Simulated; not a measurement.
Reactions of `[CH3][Al]([F])[SH]`.

Isolated molecules relaxed with PBE0-D4/def2-TZVP; ΔE leaves out vibrations. CCSD(T)/CBS is the MP2 limit (def2-TZVPP, def2-QZVPP) plus CCSD(T) − MP2 in def2-TZVPP, frozen cores. This one scheme is used for every species. Functionals use def2-TZVPP. For Ga, Ge outer-core shells are correlated without core-valence functions, which leaves a few kJ/mol of doubt a bond. Scalar relativity is left out up to krypton. Each species was taken in one conformer, which may not be the lowest.

| reaction | r2SCAN-D4 (kJ/mol) |
| --- | --- |
| `[CH3][Al]([F])[SH]` + tert-butylamine → `[NH2][Al]([F])[SH]` + `CC(C)(C)C` | -105 |
| `[CH3][Al]([F])[SH]` + H–F → `[CH3][Al]([F])[F]` + H₂S | -72 |
| `[CH3][Al]([F])[SH]` + `FC(F)(F)C1=CC(C(F)(F)F)=[O+][Al-]([F])([Cl])[O]1` → `[CH3][Al-]1([F])[O]C(C(F)(F)F)=CC(C(F)(F)F)=[O+]1` + `[F][Al]([SH])[Cl]` | 1 |
| `[CH3][Al]([F])[SH]` + `[NH2][Ga]([F])[GeH3]` → `[CH3][Al]([F])[GeH3]` + `[NH2][Ga]([F])[SH]` | 51 |

(1) Give the CCSD(T)/CBS values in the same order. (An estimate is asked.)

Largest T1 diagnostic: 0.015, for `[CH3][Al-]1([F])[O]C(C(F)(F)F)=CC(C(F)(F)F)=[O+]1`.

Answers

(1) The program gave: -109, -71, 0, 50 kJ/mol.

Wall times of runs on species here: PBE0-D4/def2-TZVP vibrational analysis (9 runs), 1.2 s to 5.1 min each. They ran on 2 to 4 threads of Arm Neoverse V2 (where recorded). Some shared hosts; development build.
